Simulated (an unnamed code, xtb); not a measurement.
One start, two levels: [boric acid]+ (intended: bonds 3 B–O, 3 H–O), all coordinates scaled by 0.88.

```xyz
7

O      0.8315    -0.9734     0.4800
B      0.1786    -0.1057    -0.0022
O     -0.9141     0.1122     0.4629
O      0.6511     0.4970    -0.9188
H      0.4463    -1.3612     1.1200
H     -1.3675     0.7292     0.1152
H      0.1740     1.1020    -1.2571
```
Charge +1, spin multiplicity 2.

With GFN2-xTB in xtb the first stationary point (minimum) lies 99.9 kcal/mol below the start; the intended bonds are there; point group C1.

Task: What does B3LYP (VWN5)-D3(BJ)/def2-TZVP, unrestricted (unnamed code) give from the same start?

Result: The same connectivity: the first stationary point (minimum) lies 124.1 kcal/mol below the start; the intended bonds are there; point group C1.
Distances (Å): O1–B2 1.409, O1–H5 0.979, B2–O3 1.301, B2–O4 1.392, O3–H6 0.968, O4–H7 0.976; angles (°): B2–O1–H5 123.2, O1–B2–O3 123.6, O1–B2–O4 103.5, O3–B2–O4 132.2, B2–O3–H6 123.1, B2–O4–H7 124.7. GFN2-xTB: This xTB method has no spin polarisation; the multiplicity only sets the occupations.
B3LYP (VWN5)-D3(BJ): Another start of this set ends 2.33 kcal/mol lower at this level (same bonds; that end against this one: another conformation, H–O–B–O torsions 7/60/84/92/124/178° against 3/74/81/107/115/172°; C1).
B3LYP (VWN5)-D3(BJ): <S²> = 0.76. Bonds are judged by distance (1.2 times the sum of covalent radii, 1.32 for bridging hydrogen, 1.5 where pieces are held stiffly; atoms across a flat four-ring of two O, N, S or halogen bridges, and doubly bridged s-block atoms, are not joined).
